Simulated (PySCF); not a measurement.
A side-by-side comparison of computed properties.

First species: 4-methylpyridine, C6H7N.
SMILES: `Cc1ccncc1`

Second species: pivaloyl fluoride, C5H9FO.
Z-matrix (Å and degrees, PBE0-D3(BJ)/def2-TZVP geometry), rows numbered from 1:
```
C 
C   1  1.5221
C   2  1.5316  1  110.48
C   2  1.5313  1  110.51  3   121.87
C   2  1.5090  1  108.81  3  -119.04
O   5  1.1803  2  129.09  1     0.45
F   5  1.3540  2  111.44  1  -179.56
H   1  1.0910  2  111.23  3   179.90
H   1  1.0920  2  109.46  3   -60.21
H   1  1.0909  2  111.24  3    59.72
H   3  1.0922  2  109.04  1    60.19
H   3  1.0923  2  111.28  1   -58.83
H   3  1.0904  2  111.48  1   179.80
H   4  1.0923  2  111.28  1    59.61
H   4  1.0904  2  111.47  1  -179.05
H   4  1.0922  2  109.05  1   -59.40
```

Levels: B97-2/pcSseg-2 for dipole moment, HOMO energy, LUMO energy and HOMO–LUMO gap; PBE0-D3(BJ)/def2-TZVP for rotational constant A and rotational constant C. Geometries: PBE0-D3(BJ)/def2-TZVP. All species are isolated and taken at one optimised geometry, non-relativistic unless stated; the electronic structure was computed with PySCF and density fitting.

Dipoles, sizes and rotational constants follow the conformer. The torsions of the flexible species, by atom-mapped SMILES:
- `[CH3:1][C:2]([CH3:3])([CH3:4])[C:5](=[O:6])[F:7]`: C1–C2–C5–O6 0°

```tsv
property	column X	column Y
dipole moment	2.77 D	3.11 D
HOMO energy	-7.07 eV	-8.39 eV
LUMO energy	-0.75 eV	-0.38 eV
HOMO–LUMO gap	6.32 eV	8.01 eV
rotational constant A	5.934 GHz	3.325 GHz
rotational constant C	1.805 GHz	1.995 GHz
```

Problem. Which column belongs to which species?

Solution. Column X is the first species and column Y the second. The first has 14 atoms and 50 electrons, the second 16 and 56.

Problem. How does each property change from the first species to the second?

Solution. dipole moment +0.34 D; HOMO energy -1.32 eV; LUMO energy +0.37 eV; HOMO–LUMO gap +1.69 eV; rotational constant A -2.609 GHz; rotational constant C +0.190 GHz.

On the first: The dipole equals about 9.2 × 10⁻³⁰ C·m (1 D = 3.33564 × 10⁻³⁰ C·m). Isolated species at its PBE0-D3(BJ)/def2-TZVP geometry, gas phase.

On the second: The dipole matches unit charges of opposite sign 0.65 Å apart (1 e·Å = 4.8032 D). A dipole of 3.11 D is allowed in Cs, and pure rotational transitions are dipole-allowed. Isolated species at its PBE0-D3(BJ)/def2-TZVP geometry, gas phase.

Wall times with 14 to 16 atoms in the input: B97-2/pcSseg-2 NMR shielding (2 runs), 47 to 72 s each; PBE0-D3(BJ)/def2-TZVP geometry optimisation (2 runs), 3.8 to 5 min each. They ran on one thread of AMD EPYC 9R45 or Intel Xeon Platinum 8259CL. This isn't a like-for-like benchmark. The hosts were shared, so the times are rough.
